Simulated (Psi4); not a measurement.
ClCs, singlet, at a GFN2-xTB geometry (such geometries of metal compounds can be far from the true shape) (core potentials on Cs).

Psi4 was given this input:
```
memory 2 GB

molecule {
0 1
  Cs   -0.00000000   -0.00000000   -0.68024263
  Cl    0.00000000    0.00000000    2.20078499
}

set basis def2-svp

energy('b3lyp')
print_variables()
```

**Question.** Estimate the nuclear repulsion energy that Psi4 1.11 with B3LYP/def2-SVP returns for this input.

**Answer.** 28.1025 Eh

**Question.** What dipole moment does B3LYP/def2-SVP give?

**Answer.** 9.45 D

**Question.** What is the computed total energy (B3LYP/def2-SVP)?

**Answer.** -480.3077 Eh

**Question.** Give the number of basis functions at the level B3LYP/def2-SVP.

**Answer.** 42
